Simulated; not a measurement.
`[F][AlH][CH2][SiH2]S` + `BC(=C)Cl` → `C=[C](Cl)[AlH][F]` + `BC[SiH2]S`  (redistribution)

Calculated with an electronic-structure code (gas phase, PBE0-D4/def2-TZVP geometries, no zero-point term in ΔE). CCSD(T)/CBS is the MP2 limit (def2-TZVPP, def2-QZVPP) plus CCSD(T) − MP2 in def2-TZVPP, frozen cores. Functionals use def2-TZVPP. Each species was taken in one conformer, which may not be the lowest. Close contacts that the SMILES don't draw, and that count in the energies: S···Al 2.56 Å in `[F][AlH][CH2][SiH2]S`.

`[F][AlH][CH2][SiH2]S`:

Z-matrix (Å, degrees):
```
Al
C 1 1.992
Si 1 2.872 2 39.3
F 1 1.667 2 113.6 3 -104.4
S 1 2.560 2 86.9 3 -6.8
H 1 1.581 2 122.2 3 101.2
H 2 1.093 1 110.0 3 116.7
H 2 1.092 1 114.9 3 -119.3
H 3 1.483 1 115.3 2 100.5
H 3 1.484 1 133.6 2 -88.7
H 5 1.346 1 88.1 2 -89.9
```

`BC(=C)Cl`:

Cartesian coordinates in Å:
```
B -0.472 1.182 0.288
C 0.458 -0.020 0.055
C -0.011 -1.202 -0.358
Cl 2.168 0.158 0.334
H -0.055 2.237 0.655
H -1.638 1.019 0.085
H 0.625 -2.064 -0.529
H -1.075 -1.310 -0.531
```

`C=[C](Cl)[AlH][F]`:

```xyz
8

C    -0.586   -1.280    0.121
C     0.315   -0.342    0.408
Cl    1.570   -0.683    1.564
Al    0.224    1.389   -0.460
F     1.341    2.544   -0.105
H    -0.584   -2.267    0.576
H    -1.370   -1.067   -0.600
H    -0.909    1.705   -1.504
```

`BC[SiH2]S`:

```xyz
11

B    -0.569    1.633    0.732
C     0.150    0.278    0.798
Si   -0.167   -0.629   -0.829
S     0.598   -2.626   -0.780
H    -1.699    1.742    1.113
H    -0.036    2.586    0.238
H    -0.223   -0.404    1.566
H     1.242    0.351    0.849
H     0.440    0.130   -1.951
H    -1.619   -0.811   -1.075
H     1.883   -2.251   -0.660
```

CCSD(T)/CBS gives +0.47 eV.

(1) Another level gave +0.52 eV. Which?
A. CCSD/def2-TZVPP
B. MP2/def2-TZVPP
C. HF/def2-TZVPP
D. r2SCAN/def2-TZVPP

Largest T1 diagnostic among the species: 0.012.

Results:

(1) D. r2SCAN 0.52, HF/def2-TZVPP 0.31, CCSD/def2-TZVPP 0.43, MP2/def2-TZVPP 0.48 eV.

In def2-TZVPP, CCSD(T) changes the Hartree–Fock value by +0.15 eV (the triples alone add +0.03 eV) and MP2 changes it by +0.17 eV. The D4 term adds +0.07 eV with B3LYP and +0.03 eV with PBE0; it sums over pairs of atoms, weighted by their polarisabilities, and B3LYP, whose exchange is more repulsive, gets the larger term.

B3LYP here is the variant with VWN-RPA as its local correlation; programs differ in this.

CCSD(T)/CBS has its own doubt, a few kJ/mol and more with outer-core shells, so smaller differences from it don't rank the levels.

Wall-clock times of runs on species here (8 to 11 atoms): PBE0-D4/def2-TZVPP single point (4 runs), 2.8 to 4.7 s each on 2 to 4 threads; MP2/def2-QZVPP single point (4 runs), 19 to 33 s each on 2 to 4 threads; PBE0-D4/def2-TZVP relaxation (4 runs), 21 to 63 s each on 2 to 4 threads; CCSD(T)/def2-TZVPP single point (4 runs), 50 s to 8.1 min each on 2 to 4 threads; PBE0-D4/def2-TZVP vibrational analysis (3 runs), 99 s to 3.4 min each on 2 threads. They ran on Arm Neoverse V1 or Intel Xeon Platinum 8488C. The hosts were shared with other jobs. The program was a development build.
